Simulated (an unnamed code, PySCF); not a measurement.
Reaction R1 → P1, each structure at its B3LYP-D3(BJ)/def2-TZVP stationary point, reached from a drawn start; harmonic modes at that level show minima.
R1, FH7OSn2 (SMILES F.[SnH3][O][SnH3]) (charge 0, multiplicity 1):
```xyz
11

O      0.11526    -0.25714    -0.16983
Sn    -1.82575    -0.37197     0.25953
H     -2.12383    -2.03214     0.48631
H     -2.65142     0.29852    -1.07643
H     -2.03947     0.55842     1.68051
Sn     1.48250     1.12874     0.24884
H      0.60967     2.58517     0.46738
H      2.50953     1.15311    -1.10812
H      2.25328     0.62031     1.68513
H      0.66466    -1.46823    -0.98501
F      1.00546    -2.21468    -1.48840
```
P1, FH7OSn2 (SMILES [F][SnH3].[OH][SnH3]) (charge 0, multiplicity 1):
```xyz
11

Sn    -1.55271    -0.58715     1.40898
H     -0.98755    -1.70704     0.25722
H     -2.56468     0.65970     0.85651
H     -2.20312    -1.38826     2.77933
F      0.02397     0.24716     2.23426
Sn     1.43475     0.28993    -1.67861
H      2.74867     1.38096    -1.76787
H      0.51332     0.23330    -3.11035
H      1.93122    -1.26117    -1.15327
O      0.13397     1.00493    -0.35251
H      0.52214     1.12743     0.52630
```

```
level                                                     reaction energy (eV)
--------------------------------------------------------  --------------------
HF/def2-SVPD                                                            -0.174
HF/def2-TZVPPD                                                          -0.182
PBE-D4/def2-TZVPPD                                                      -0.101
B3LYP/def2-TZVPPD                                                       -0.121
B3LYP-D4/def2-TZVPPD                                                    -0.109
PBE0-D3(BJ)/def2-TZVPPD                                                 -0.086
PBE0-D4/def2-TZVPPD                                                     -0.086
BHLYP/def2-TZVPPD                                                       -0.131
CAM-B3LYP-D3(BJ)/def2-TZVPPD                                            -0.109
MP2/def2-TZVPPD                                                         -0.073
SCS-MP2/def2-SVPD                                                       -0.115
SCS-MP2/def2-TZVPPD                                                     -0.112
SCS-MP2/def2-QZVPPD                                                     -0.129
MP2/CBS(def2-TZVPPD, def2-QZVPPD) + ΔCCSD(T)/def2-TZVPPD                -0.140
```

P less R. No zero-point or thermal terms; no spin–orbit coupling. One arrangement of each flexible species, with no search for the lowest. No counterpoise correction.

Cores are frozen in the correlated methods. In cc and def2 sets filled d and f shells under p-block atoms count as core. CBS(a, b) extrapolates the correlation energy as X⁻³ and adds the Hartree–Fock energy of set b.

Programs: unnamed code; PySCF for the D3/D4 terms. All values are computed, each at the level named. Elements past Kr take the def2 small-core potentials, without spin–orbit coupling.
